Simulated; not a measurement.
All-electron atom: neutral ytterbium in [Xe] 4f14 6s2. Calculated with a radial shooting solver on a logarithmic mesh with Libxc functionals: Dirac Kohn-Sham, PBE, spin-unpolarised, spherical densities, finite nucleus; Fermi nuclear charge, rms radius 5.3108 fm.

Radial electron density D(r) = 4 pi r^2 rho(r):

```
   r/bohr * D(r) (the largest magnitude, 125, reaches the edge; | marks zero)
 0.001829 |      *
 0.002129 |       *
 0.002498 |          *
 0.002908 |            *
 0.003386 |               *
 0.003973 |                  *
 0.004625 |                      *
 0.005428 |                          *
 0.006319 |                              *
 0.007415 |                                  *
 0.008633 |                                     *
  0.01013 |                                        *
  0.01179 |                                         *
  0.01373 |                                          *
  0.01611 |                                         *
  0.01876 |                                        *
  0.02201 |                                      *
  0.02562 |                                     *
  0.03007 |                                      *
  0.03501 |                                         *
  0.04108 |                                             *
  0.04782 |                                                  *
  0.05568 |                                                      *
  0.06534 |                                                      *
  0.07606 |                                                   *
  0.08926 |                                             *
   0.1039 |                                          *
   0.1219 |                                          *
    0.142 |                                              *
   0.1666 |                                                 *
   0.1939 |                                              *
   0.2258 |                                      *
   0.2649 |                            *
   0.3084 |                       *
    0.362 |                        *
   0.4214 |                           *
   0.4945 |                           *
   0.5757 |                       *
   0.6756 |                *
   0.7865 |           *
   0.9156 |        *
    1.074 |      *
    1.251 |    *
    1.468 |   *
    1.709 | *
    2.005 |*
    2.334 |*
     2.74 |*
    3.189 *
    3.713 *
    4.357 *
    5.072 *
    5.952 *
    6.929 *
    8.132 *
    9.467 *
    11.11 *
    12.93 *
```

D(r) has 4 maxima, at r = 0.0135, 0.0603, 0.168, 0.456 bohr, and minima at 0.0262, 0.110, 0.324 bohr, inside which lie 2.02, 11.15, 29.77 electrons.

Run time: the run behind this took 0.23 s (wall time) on one thread (processor not recorded).
